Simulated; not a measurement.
The numbers below are computed, except where a source is named.
Exchange energies: the exact (Fock) value of the Kohn-Sham orbitals and density-functional approximations, as 100 (|E| - |E exact|)/|E exact|, negative where the magnitude is too small. Species: Te+ [Kr] 4d10 5s2 5p3; Mc [Rn] 5f14 6d10 7s2 7p3; Tc [Kr] 4d5 5s2. Code: a radial shooting solver on a logarithmic mesh with Libxc functionals. Model: non-relativistic Kohn-Sham, r2SCAN, spin-polarised, spherical densities, point nucleus; meta-GGA in the generalised Kohn-Sham scheme. Every spin shell is full or empty, so the densities are truly spherical. Functionals are evaluated on that one density, not self-consistently.

functional            Te+        Mc        Tc
exact (hartree)  -168.624  -620.501  -124.339
LDA                 -4.81     -3.27     -5.17
PBE                 -0.45     -0.37     -0.42
PBEsol              -2.26     -1.59     -2.38
revPBE              -0.32     -0.31     -0.26
WC                  -0.87     -0.58     -0.91
AM05                -4.49     -3.13     -4.79
SOGGA               -2.28     -1.60     -2.40
B86b                -0.03     -0.07     +0.03
TPSS                -0.32     -0.54     -0.21
SCAN                +0.15     -0.08     +0.21
MS2                 -0.61     -0.72     -0.51

Timing: 3 timed runs behind this needed 0.31 to 0.5 s of wall time each, on one thread (processor not recorded).
